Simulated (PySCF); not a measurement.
Atom-mapped SMILES (the numbers label the heavy atoms): `[CH3:1][C:2]1=[CH:3][CH2:4][CH:5]=[CH:6][CH2:7]1`. Hydrogens are named by the atom that carries them.

GIAO PBE0/pcSseg-1 shifts (PySCF, gas phase, non-relativistic, equivalent atoms averaged), each against references optimised in the same way as the molecule (TMS).

On the GFN2-xTB geometry: C2 137.7, C6 131.2, C5 131.2, C3 125.9, C7 34.5, C4 31.8, C1 27.1, H(C5) 5.99, H(C6) 5.99, H(C3) 5.75, H(C4) 2.90, H(C7) 2.68, H(C1) 1.75 ppm.

Q: What changes on the PBE0-D3(BJ)/def2-SVP geometry?

A: 
```json
{"atoms": "C2", "δ (ppm)": "138.1", "change": "+0.4"}
{"atoms": "C6", "δ (ppm)": "132.0", "change": "+0.8"}
{"atoms": "C5", "δ (ppm)": "132.2", "change": "+1.0"}
{"atoms": "C3", "δ (ppm)": "126.8", "change": "+0.9"}
{"atoms": "C7", "δ (ppm)": "33.5", "change": "-1.0"}
{"atoms": "C4", "δ (ppm)": "30.6", "change": "-1.2"}
{"atoms": "C1", "δ (ppm)": "26.2", "change": "-0.9"}
{"atoms": "H(C5)", "δ (ppm)": "5.83", "change": "-0.16"}
{"atoms": "H(C6)", "δ (ppm)": "5.83", "change": "-0.16"}
{"atoms": "H(C3)", "δ (ppm)": "5.59", "change": "-0.16"}
{"atoms": "H(C4)", "δ (ppm)": "2.78", "change": "-0.12"}
{"atoms": "H(C7)", "δ (ppm)": "2.53", "change": "-0.15"}
{"atoms": "H(C1)", "δ (ppm)": "1.67", "change": "-0.08"}
```

Bonds between heavy atoms that differ most (equivalent bonds averaged): C2–C3 1.324 → 1.340 Å, C5–C6 1.320 → 1.335 Å, C1–C2 1.499 → 1.497 Å. Mean change of bonds to hydrogen: C–H +0.012 Å.

Of two timed runs behind this (PBE0/pcSseg-1 NMR shielding; inputs of 17 atoms), the shorter took 16 s of wall time and the longer 19 s, on one thread (processor not recorded).
